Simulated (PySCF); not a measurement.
Job file and geometry (Å, from GFN2-xTB) of an NMR shielding run on SMILES C1([SiH2]P[SiH2]SC)CC1, C₄H₁₃PSSi₂, GIAO PBE0/pcSseg-1 NMR shielding, non-relativistic, gas phase in PySCF; density fitting, a coarse starting grid and PySCF grid level 2 are the driver's defaults:

```
$ OMP_NUM_THREADS=1 python probes_run.py task.json out

{"job": {"kind": "nmr", "xc": "PBE0", "basis": "pcSseg-1"}, "charge": 0, "multiplicity": 1}
C      4.658332    -0.802678    -0.378607
S      2.966933    -0.738297    -1.046470
Si     2.299642     1.048810    -0.084384
P      0.244895     1.486481    -0.783634
Si    -0.890469    -0.228294     0.114978
C     -2.678975     0.336188     0.282904
C     -3.688149    -0.595870     0.891935
C     -3.752421    -0.289934    -0.564502
H      5.205684     0.080551    -0.690337
H      5.122718    -1.693280    -0.787390
H      4.620176    -0.862950     0.703827
H      2.453199     0.830140     1.359306
H      3.190202     2.143974    -0.476788
H      0.013224     2.376943     0.243574
H     -0.379339    -0.626708     1.439169
H     -0.752767    -1.356918    -0.808238
H     -2.827404     1.388056     0.501844
H     -4.443831    -0.180958     1.542570
H     -3.353357    -1.577755     1.189697
H     -3.466772    -1.063129    -1.261123
H     -4.550441     0.342571    -0.924694
```

Task: Write the output of this run.

Result: 
```
coarse grid: 18904 points
cycle   1  E = -1477.9109275018  dE =  6.839e-01  |g| = 3.877e-01  |ddm| = 4.109e+00
cycle   2  E = -1477.9009628550  dE =  9.965e-03  |g| = 4.431e-01  |ddm| = 9.243e-01
cycle   3  E = -1477.9536607760  dE = -5.270e-02  |g| = 4.767e-02  |ddm| = 5.292e-01
cycle   4  E = -1477.9541752550  dE = -5.145e-04  |g| = 1.825e-02  |ddm| = 7.597e-02
cycle   5  E = -1477.9542637512  dE = -8.850e-05  |g| = 5.710e-03  |ddm| = 3.018e-02
cycle   6  E = -1477.9542717181  dE = -7.967e-06  |g| = 1.566e-03  |ddm| = 7.480e-03
final grid: 162192 points
cycle   7  E = -1478.0030404645  dE = -3.356e-05  |g| = 9.176e-03  |ddm| = 3.047e-02
cycle   8  E = -1478.0030276381  dE =  1.283e-05  |g| = 1.152e-02  |ddm| = 1.821e-02
cycle   9  E = -1478.0030614613  dE = -3.382e-05  |g| = 5.850e-04  |ddm| = 1.061e-02
cycle  10  E = -1478.0030615426  dE = -8.138e-08  |g| = 1.947e-04  |ddm| = 9.203e-04
cycle  11  E = -1478.0030615527  dE = -1.011e-08  |g| = 5.057e-05  |ddm| = 2.536e-04
cycle  12  E = -1478.0030615534  dE = -6.189e-10  |g| = 1.230e-05  |ddm| = 6.398e-05
converged SCF energy = -1478.0030615534

GIAO shielding tensors (ppm)
atom      isotropic    diamagn.    paramagn.     s11        s22        s33       span
  0 C      170.103     250.350     -80.247    159.181    160.027    191.103     31.922
  1 S      717.724    1061.897    -344.173    612.842    634.345    905.985    293.143
  2 Si     369.363     881.485    -512.122    334.036    343.775    430.277     96.241
  3 P      644.703     971.235    -326.532    556.243    633.609    744.258    188.016
  4 Si     379.175     882.597    -503.423    346.764    354.156    436.605     89.841
  5 C      190.447     249.313     -58.866    167.109    177.735    226.496     59.387
  6 C      181.266     255.252     -73.986    153.422    177.453    212.924     59.502
  7 C      178.562     253.921     -75.358    148.252    174.912    212.524     64.272
  8 H       29.719      27.444       2.275     24.019     27.491     37.647     13.628
  9 H       29.557      28.022       1.536     23.531     26.518     38.623     15.092
 10 H       29.783      29.623       0.160     23.943     28.042     37.364     13.421
 11 H       26.587      31.192      -4.605     22.700     25.659     31.402      8.702
 12 H       26.675      30.271      -3.595     22.460     25.166     32.400      9.940
 13 H       31.315      33.176      -1.861     24.803     28.946     40.194     15.391
 14 H       26.923      32.158      -5.235     21.783     27.828     31.158      9.375
 15 H       27.802      32.468      -4.666     22.889     28.726     31.791      8.901
 16 H       32.067      32.032       0.035     24.009     30.547     41.645     17.637
 17 H       30.879      29.551       1.328     24.917     26.375     41.345     16.428
 18 H       31.464      31.610      -0.147     25.162     29.061     40.169     15.006
 19 H       31.295      31.463      -0.168     25.203     28.942     39.741     14.538
 20 H       30.839      29.476       1.363     25.086     26.178     41.252     16.166
```

Size and cost of the density-fitted run: 229 basis functions, 100 s wall time on 1 thread of an Arm Neoverse N1, shared host; peak memory 1.1 GiB.
